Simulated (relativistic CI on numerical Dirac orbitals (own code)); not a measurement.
# Magnetism of Bk3+, 5f8, in a crystal field

Calculated by Dirac-Coulomb-Breit CI, separate exchange-only KLI orbitals for each configuration, model QED, valence Slater integrals scaled by 0.8, one configuration in a parametric crystal field (own radial code).

Field parameters in Wybourne normalisation; cubic f-shell fields have B⁴₄ = √(5/14) B⁴₀ and B⁶₄ = −√(7/2) B⁶₀. The field is a parameter set, without covalency.

S is read from ⟨S²⟩ = S(S + 1).

Powder χT (cm³ K mol⁻¹) by Van Vleck's formula, with temperature-independent terms:

| Field | 2 K | 5 K | 10 K | 20 K | 50 K | 100 K | 200 K | 300 K |
| --- | --- | --- | --- | --- | --- | --- | --- | --- |
| D3h, B20 = 1460, B40 = 100, B60 = -550, B66 = -650 cm⁻¹ | 9.24 | 9.41 | 9.48 | 9.59 | 9.9 | 10.3 | 10.6 | 10.8 |
| Oh, B40 = -4450, B60 = -1770 cm⁻¹ | 0.626 | 1.56 | 3.12 | 5.72 | 8.51 | 9.41 | 10 | 10.3 |

(1) For D3h, B20 = 1460, B40 = 100, B60 = -550, B66 = -650 cm⁻¹: what effective moment follows at 300 K?

Results:

(1) μ_eff = √(8χT) = 9.29 μB. The LS value g√(J(J + 1)) of the free ion's 7F_6 level is 9.72 μB. The level holds only 72 % of that term, so intermediate coupling accounts for much of any difference.
